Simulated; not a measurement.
Computed with an electronic-structure code on PBE0-D4/def2-TZVP structures; ΔE is electronic, products minus reactants. CCSD(T)/CBS adds triple-zeta CCSD(T) − MP2 to the extrapolated MP2 energy (def2 sets, frozen cores). This one scheme is used for every species. Functionals use def2-TZVPP. B3LYP here is the variant with VWN-RPA as its local correlation; programs differ in this. One conformer a species, not always the lowest.

Consider the ligand exchange at a B–C bond: `CCBNC` + NH₃ → `CNBN` + ethane.

```csv
level,ΔE (kcal/mol)
r2SCAN-D4,-21.6
B3LYP-D4,-22.2
ωB97M-V,-21.3
MP2/def2-TZVPP,-20.8
CCSD/def2-TZVPP,-21.0
CCSD(T)/def2-TZVPP,-20.5
MP2/CBS(def2),-20.7
CCSD/CBS(def2),-20.9
```

(1) What does CCSD(T)/CBS give? (Best estimate.)

Largest T1 diagnostic among the species: 0.011.

Results:

(1) The calculation gave: -20.3 kcal/mol. The listed levels differ from it by -1.3, -1.9, -1.0, -0.5, -0.7, -0.2, -0.4, -0.6 kcal/mol.

The D4 term adds +1.3 kcal/mol with B3LYP and +0.8 kcal/mol with PBE0; it sums over pairs of atoms, weighted by their polarisabilities, and B3LYP, whose exchange is more repulsive, gets the larger term. In def2-TZVPP, CCSD(T) changes the Hartree–Fock value by +4.4 kcal/mol (the triples alone add +0.6 kcal/mol) and MP2 changes it by +4.1 kcal/mol.

CCSD(T)/CBS has its own doubt, a few kJ/mol and more with outer-core shells, so smaller differences from it don't rank the levels.

Wall times of runs on species here (4 to 15 atoms): B97M-V/def2-TZVPP single point (3 runs), 1.2 to 13 s each on 2 threads; CCSD(T)/def2-TZVPP single point (4 runs), 1.6 s to 14 min each on 2 to 4 threads. They ran on AMD EPYC 7R13 or Arm Neoverse V1 (where recorded). Some hosts were shared, so the times are rough. The program was a development build.
